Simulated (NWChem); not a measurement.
Species: BH$_{2}$OF$_{3}$; SMILES of its parts B(F)(F)F.O

```xyz
7

B     -0.0011     0.2612     0.0285
F      1.0950     0.3019     0.8219
F     -1.1939     0.3157     0.6654
F      0.0845     0.8982    -1.1443
O      0.0172    -1.4313    -0.4224
H     -0.7691    -1.8238    -0.0159
H      0.7846    -1.8209     0.0211
```
Atoms are numbered in this order, from 1.

Program: NWChem. Pople sets run with spherical d functions. Geometry: optimised at PBE0/def2-SVP. B3LYP is NWChem's, with the RPA form of VWN correlation. Atomic charges in e: unrestrained fits to the electrostatic potential beside Mulliken populations; buried atoms are poorly determined by the fit.

For level B3LYP/def2-SVP:

| Quantity | Value |
|---|---|
| ESP B1 | 0.93 |
| Mulliken B1 | 0.21 |
| Mulliken F2 | -0.18 |
| Mulliken F3 | -0.18 |
| Mulliken F4 | -0.14 |
| ESP O5 | -0.59 |
| Mulliken O5 | -0.13 |

**Question.** Estimate the same quantities for level Hartree-Fock/6-31G*.

**Answer.** The ESP B1 is 1.04 and the Mulliken B1 is 1.21. The Mulliken F2 is -0.46 and the Mulliken F3 comes out as -0.46. The Mulliken F4 is -0.42. The ESP O5 comes out as -0.69. The Mulliken O5 is -0.89.
